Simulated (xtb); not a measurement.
OPb, quintet, geometry from GFN2-xTB of the parent state (such geometries of metal compounds can be far from the true shape) (a higher spin typed on purpose: for a closed-shell molecule this is an excited state).

Here is a job for xtb.
```
$ xtb mol.xyz --gfn 2 --chrg 0 --uhf 4 --json

# file mol.xyz
2

Pb    -0.00000000    -0.00000000    -0.17063348
O      0.00000000     0.00000000     1.74899315
```

Task: What does this run give for the total energy, dipole moment?

Result: 
```json
{
  "total_energy": "-5.9052 Eh",
  "dipole_moment": "0.19 D"
}
```
